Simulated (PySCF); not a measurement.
**How methods differ on the excitation energy of At**

At [Xe] 4f14 5d10 6s2 6p5 (2P) → At [Xe] 4f14 5d10 6s2 6p4 7s1 (4P), as a difference of total energies. All numbers are calculated (PySCF 2.14, scalar relativity by spin-free X2C-1e, in aug-cc-pVQZ-DK3). The calculations carry no spin-orbit coupling.

```json
{"method": "UHF", "excitation energy (cm⁻¹)": "45310"}
{"method": "B3LYP", "excitation energy (cm⁻¹)": "50264"}
{"method": "TPSSh", "excitation energy (cm⁻¹)": "50707"}
```

Spin-orbit coupling is strong in these open shells (close to jj coupling). The scalar numbers leave it out and a first-order estimate fails, so it can dominate the gap to the real levels.

The promoted electron is Rydberg-like, and one or two diffuse shells describe it only roughly, which tends to raise the upper state.
